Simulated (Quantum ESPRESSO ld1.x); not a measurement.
Results of a calculation; reference values are marked as such.
Species: Cf47+. Configuration: [Kr] 4d10 4f5.

Level of theory: scalar-relativistic Kohn-Sham, revPBE, spin-unpolarised, spherical densities, point nucleus (ld1.x of Quantum ESPRESSO 7.5).

Energy parts (eV):
part                      energy
total                  -858084.7
kinetic                1050044.0
electron-nucleus      -2094715.8
Hartree                 198662.4
exchange-correlation    -12075.2

Orbitals (lengths in bohr, moments of r in powers of bohr; <r^-3> diverges for s and p1/2; r(90%) holds 90 % of the orbital's charge):
orbital  occ.  eigenvalue (eV)  <r^-3>       <r^4>      <r>  r(90%)
1s          2          -137944       -   1.378e-07  0.01236  0.0231
2s          2         -28129.0       -  0.00001826  0.05188  0.0813
2p          6         -23162.7   62560  0.00001792  0.04935  0.0809
3s          2         -8767.44       -   0.0006293   0.1336   0.196
3p          6         -7405.21   15760   0.0007860   0.1391   0.208
3d         10         -6359.44    1644   0.0006050   0.1268   0.196
4s          2         -3668.63       -     0.01051   0.2772   0.394
4p          6         -3197.37    4855     0.01410   0.2967   0.425
4d         10         -2787.53   489.7     0.01543   0.2991   0.437
4f          5         -2403.61   120.2     0.01221   0.2779   0.415

The highest occupied level is 4f at -2403.6 eV. The density falls to 0.001 e/bohr^3 at r = 0.89 bohr. Summed over all electrons, <r^2> = 2.622 bohr^2, which gives a Langevin (diamagnetic) susceptibility term of -2.08 x 10^-6 cm^3/mol.

Timing: the run behind this took 0.87 s of wall time on one thread of Intel Xeon at 2.6 GHz. The host was shared with other jobs.
